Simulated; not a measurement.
Cf III, configuration [Hg] 5f10 6p4 6f2 (not the ground configuration). All-electron calculation, Dirac Kohn-Sham, LDA (Slater exchange, Perdew-Zunger correlation), spin-unpolarised, spherical densities, finite nucleus; open shells fill j = l - 1/2 first; Fermi nuclear charge, rms radius 5.84 fm (estimated from 0.836 A^(1/3) + 0.57 fm). Program: a radial shooting solver on a logarithmic mesh with Libxc functionals.

Normalised radial functions P(r) = r R(r) (large component), r in bohr:

r,5f5/2
0.00099,0.0000
0.001374,0.0000
0.001908,0.0000
0.002648,0.0000
0.003677,0.0000
0.005104,0.0000
0.007085,0.0001
0.009835,0.0002
0.01365,0.0007
0.01911,0.0022
0.02652,0.0065
0.03682,0.0181
0.05111,0.0471
0.07095,0.1112
0.09849,0.2293
0.1367,0.3936
0.1898,0.5221
0.2635,0.4526
0.3658,0.0706
0.5077,-0.5066
0.7048,-0.9401
0.9785,-0.9924
1.358,-0.7480
1.886,-0.4266
2.618,-0.1781
3.634,-0.0495
5.044,-0.0079
7.002,-0.0005
9.72,0.0000
13.49,0.0000

5f5/2: eigenvalue -32.799 eV, 1 radial node at r = 0.382 bohr, <r> = 1.12 bohr, 90 % of the charge inside 1.77 bohr.

The calculation behind this took 0.11 s of wall time on one thread (processor not recorded).
